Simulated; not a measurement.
A set of 12 reactions (substitution), with CCSD(T)/CBS values in kJ/mol:

```json
{"reaction": "`FCc1ccccc1` + `Sc1ccccc1` → `c1ccc(Sc2ccccc2)cc1` + `CF`", "ΔE": "4.4"}
{"reaction": "`F[CH2][AlH2]` + `N=CS` → `N=CS[CH2][AlH2]` + H–F", "ΔE": "-95.2"}
{"reaction": "`[CH3][InH2]` + `C[Si](O)(O)F` → `CO[Si](C)(O)F` + `[InH3]`", "ΔE": "84.8"}
{"reaction": "`C[SiH2]F` + `N[SiH](N)O` → `CO[SiH](N)N` + `F[SiH3]`", "ΔE": "108.9"}
{"reaction": "`C[O][Zr]([CH3])([I])[I]` + `[OH][GeH2][I]` → `C[O][GeH2][I]` + `[CH3][Zr]([OH])([I])[I]`", "ΔE": "23.5"}
{"reaction": "`CCCCC` + `CCCO` → `CCCOCC` + `CCC`", "ΔE": "29.9"}
{"reaction": "`CBOC=[Se]` + NH₃ → `NC=[Se]` + `CBO`", "ΔE": "-69.0"}
{"reaction": "`CC(S)BO` + H–F → `CC(F)S` + `BO`", "ΔE": "79.1"}
{"reaction": "`CC(F)(F)Cl` + `[NH2][Al]([NH2])[OH]` → `C[O][Al]([NH2])[NH2]` + `FC(F)Cl`", "ΔE": "93.9"}
{"reaction": "`C=C[SiH](F)OC` + HI → `C=CI` + `CO[SiH2]F`", "ΔE": "49.3"}
{"reaction": "`BCBC` + `F[C]1(S)[NH][AlH]1` → `CS[C]1(F)[NH][AlH]1` + `BCB`", "ΔE": "53.1"}
{"reaction": "`OB([SiH3])OCF` + `OC[SeH]` → `OC[Se]CF` + `OB(O)[SiH3]`", "ΔE": "-20.0"}
```

Calculated with an electronic-structure code (gas phase, PBE0-D4/def2-TZVP geometries, no zero-point term in ΔE). CCSD(T)/CBS is the MP2 limit (def2-TZVPP, def2-QZVPP) plus CCSD(T) − MP2 in def2-TZVPP, frozen cores. This one scheme is used for every species. Functionals use def2-TZVPP. Elements past krypton have def2 core potentials. For Ge, I, In, Se, Zr outer-core shells are correlated without core-valence functions, which leaves a few kJ/mol of doubt a bond. Scalar relativity is left out up to krypton. Each species was taken in one conformer, which may not be the lowest. Close contacts that the SMILES don't draw, and that count in the energies: Al···S 2.51 Å in `N=CS[CH2][AlH2]`.

Question: Give the mean, mean absolute and largest difference (level minus CCSD(T)/CBS, kJ/mol) for: PBE-D4, r2SCAN-D4, ωB97X-V, B2PLYP, PBE, r2SCAN, PBE0, HF/def2-TZVPP, MP2/def2-TZVPP, SCS-MP2/def2-TZVPP, CCSD/def2-TZVPP, HF/def2-QZVPP, MP2/def2-QZVPP, HF/CBS(def2). (Estimate.)

Answer: The calculation gave: 
| level | mean | mean absolute | largest |
| --- | --- | --- | --- |
| PBE-D4 | -3.2 | 5.1 | -9.6 |
| r2SCAN-D4 | -1.5 | 5.0 | -11.8 |
| ωB97X-V | -2.1 | 8.5 | 20.4 |
| B2PLYP | -1.7 | 6.9 | 19.1 |
| PBE | -2.5 | 7.4 | -15.3 |
| r2SCAN | -1.2 | 5.7 | -13.6 |
| PBE0 | -1.2 | 6.4 | -16.4 |
| HF/def2-TZVPP | -2.1 | 18.1 | 49.2 |
| MP2/def2-TZVPP | -0.6 | 4.5 | -10.3 |
| SCS-MP2/def2-TZVPP | -2.0 | 3.9 | 6.7 |
| CCSD/def2-TZVPP | 0.5 | 5.5 | 13.7 |
| HF/def2-QZVPP | -2.2 | 18.0 | 49.4 |
| MP2/def2-QZVPP | -0.6 | 5.9 | -12.3 |
| HF/CBS(def2) | -2.2 | 18.0 | 49.5 |

The largest T1 diagnostic in the set is 0.017, for `NC=[Se]` (customary mark 0.02).

CCSD(T)/CBS is a level of theory with its own doubt, and the functionals carry their triple-zeta basis error, so these figures describe this set and don't rank the functionals.

Wall times of runs on species here (2 to 23 atoms): PBE-D4/def2-TZVPP single point (47 runs), 0.2 to 15 s each on 2 to 4 threads, plus one NVIDIA H100 GPU for 9 of the runs; r2SCAN-D4/def2-TZVPP single point (47 runs), 0.5 to 16 s each on 2 to 4 threads, plus one NVIDIA H100 GPU for 9 of the runs; wB97X-V/def2-TZVPP single point (47 runs), 0.4 to 26 s each on 2 to 4 threads, plus one NVIDIA H100 GPU for 9 of the runs; MP2/def2-QZVPP single point (37 runs), 3.9 s to 2.1 min each on 2 to 4 threads, plus one NVIDIA H100 GPU for 9 of the runs; PBE0-D4/def2-TZVP relaxation (47 runs), 0.76 s to 4.6 min each on 2 to 4 threads, plus one NVIDIA H100 GPU for 10 of the runs; PBE0-D4/def2-TZVP vibrational analysis (34 runs), 1.2 s to 10 min each on 2 to 4 threads, plus one NVIDIA H100 GPU for 3 of the runs. They ran on various AMD EPYC, Arm Neoverse and Intel Xeon processors (where recorded). Some hosts and some GPUs were shared, and the program was a development build.
